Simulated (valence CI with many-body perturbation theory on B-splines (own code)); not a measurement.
Results of a calculation; reference values are marked as such.
# Sensitivity of CI+MBPT for Fr LVI

Method: relativistic CI+MBPT: four valence electrons over a frozen Dirac-Fock core [Ar] 3d10, radial functions for each j: 6 s, 6 p, 5 d, 3 f, 1 g, with the one-electron correlation potential Σ1, the two-electron term Σ2, the three-electron term Σ3, Breit, model QED; selected CI, second order for the rest, scaled by the run's own slope (own B-spline code, finite nucleus).

The last digits are not significant, and no measured levels were compared; by estimate large intervals hold to a few tenths of a per cent, small ones and those within an open d or f shell to about a per cent.

The reference run has the lowest level (4s^2 4p1/2^2) J=0 and an ionisation energy of 3558.41 eV. Its largest variational space holds 9618 state functions.

Levels are named by their leading jj configuration (3d3/2^4 stands for four electrons in 3d with j = 3/2), which in mixed levels can hold well under half, so a name can repeat and another be missing.

Changed runs:
A. lowest core n in screening and Σ2 1 → 3
B. size limit of the variational space 10000 → 1500; shift of the energy in Σ1 (hartree) 0 → -29.008; second order for the rest on → off
C. Breit term on → off; QED terms on → off
D. closed core [Ar] 3d10 → [Ar] 3d10 4s1 (bad on purpose)

Excitation energies of the reference run in cm⁻¹, and shifts in cm⁻¹:

| Level | Reference | A | B | C |
| --- | --- | --- | --- | --- |
| (4s^2 4p1/2 4p3/2) J=1 | 1808060 | -16 | +22 | +19114 |
| (4s^2 4p1/2 4p3/2) J=2 | 1851480 | -7.2 | +416 | +19825 |
| (4s 4p1/2^2 4p3/2) J=2 | 2870270 | -18 | +571 | +23119 |
| (4s 4p1/2^2 4p3/2) J=1 | 3018530 | +108 | +395 | +22799 |
| (4s^2 4p1/2 4d3/2) J=2 | 3418200 | +43 | +740 | +28238 |
| (4s^2 4p1/2 4d3/2) J=1 | 3611560 | +232 | +568 | +27475 |
| (4s^2 4p3/2^2) J=2 | 3692990 | -25 | -18 | +38366 |
| (4s^2 4p3/2^2) J=0 | 3786690 | -7.1 | -616 | +37534 |
| (4s^2 4p1/2 4d5/2) J=2 | 3900720 | +149 | +725 | +33959 |
| (4s^2 4p1/2 4d5/2) J=3 | 3910310 | +117 | +347 | +35074 |
| (4s 4p1/2^2 4d3/2) J=1 | 4492690 | +56 | +373 | +30587 |
| (4s 4p1/2^2 4d3/2) J=2 | 4532120 | +65 | +867 | +31295 |
| Ionisation energy (eV) | 3558.41 | +0.021 | -0.33 | +5.69 |

Run D: It gave no result: the perturbation theory needs a core of closed shells. The program said: "the core must hold closed shells only".

Run times: 4 of the runs behind this took 19 to 25 s of wall time each, on one thread of Arm Neoverse V2. The hosts were shared with other jobs.
